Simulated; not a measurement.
The numbers below are computed, except where a source is named.
Species: the californium ion Cf38+. Configuration: [Xe] 4f4 6s2 (not the ground configuration). Level of theory: Dirac Kohn-Sham, PBE, spin-unpolarised, spherical densities, finite nucleus; open shells fill j = l - 1/2 first; Fermi nuclear charge, rms radius 5.84 fm (estimated from 0.836 A^(1/3) + 0.57 fm) (a radial shooting solver on a logarithmic mesh with Libxc functionals).

Normalised radial functions P(r) = r R(r) (large component), r in bohr:

```
   r/bohr * 4d3/2, o 5p3/2 (the largest magnitude, 2, reaches the edge; | marks zero, & curves that meet)
 0.001151                             &
 0.001511                             &
 0.001983                             &
 0.002582                             &
 0.003389                             *o
 0.004449                             *o
 0.005793                             *o
 0.007604                             * o
 0.009981                             |* o
   0.0131                             |*  o
  0.01706                             | *   o
  0.02239                             |  *   o
  0.02939                             |     * o
  0.03827                             |     o  *
  0.05023                             |  o         *
  0.06593                          o  |                *
  0.08654                    o        |                *
   0.1127                   o         |           *
   0.1479                          o *|
   0.1942            *                |        o
   0.2528  *                          |             o
   0.3318   *                         |   o
   0.4356             * o             |
   0.5717       o               *     |
   0.7444             o              *|
   0.9771                        o    *
    1.283                            o*
     1.67                             &
    2.192                             &
```

4d3/2: eigenvalue -2409.0 eV, 1 radial node at r = 0.146 bohr, <r> = 0.297 bohr, 90 % of the charge inside 0.435 bohr. 5p3/2: eigenvalue -1391.3 eV, 3 radial nodes at r = 0.0574, 0.159, 0.355 bohr, <r> = 0.563 bohr, 90 % of the charge inside 0.786 bohr.

The run behind this took 0.13 s of wall time on one thread (processor not recorded).
